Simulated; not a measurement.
Results of a calculation; reference values are marked as such.
Species: V II. Configuration: [Ar] 3d4.

Code: a radial shooting solver on a logarithmic mesh with Libxc functionals. Model: non-relativistic Kohn-Sham, SCAN, spin-polarised, spherical densities, point nucleus; open shells are filled with parallel spins first; meta-GGA in the generalised Kohn-Sham scheme.

Energy parts (eV):
part                      energy
total                 -25680.601
kinetic                25658.733
electron-nucleus      -60820.198
Hartree                10714.716
exchange-correlation   -1233.852

Orbitals (lengths in bohr, moments of r in powers of bohr; r(90%) holds 90 % of the orbital's charge):
orbital,occ.,eigenvalue (eV),<1/r>,r(90%)
1s down,1,-5348.755,22.52,0.120
1s up,1,-5348.718,22.52,0.120
2s up,1,-605.0933,4.750,0.481
2s down,1,-603.4907,4.760,0.480
2p up,3,-509.2479,4.677,0.451
2p down,3,-508.0682,4.686,0.450
3s up,1,-75.7599,1.455,1.44
3s down,1,-71.3276,1.450,1.45
3p up,3,-49.4929,1.326,1.60
3p down,3,-45.0901,1.322,1.60
3d up,4,-9.9169,0.9237,2.66

The highest occupied level is 3d up at -9.917 eV. For comparison, the ionisation energy in NIST's Atomic Spectra Database is 14.63 eV (measured). In exact Kohn-Sham theory the highest level is minus the ionisation energy, but local and semilocal functionals leave it too shallow, through self-interaction and a potential that decays too fast; potentials with the right tail come closer. Virial ratio -V/T = 2.00085. The spin density at the nucleus is -0.806 e/bohr^3 (1s 0.017, 2s -1.255, 3s 0.431), a Fermi contact field of -42.3 T.

The run behind this needed 0.12 s on one thread (processor not recorded).
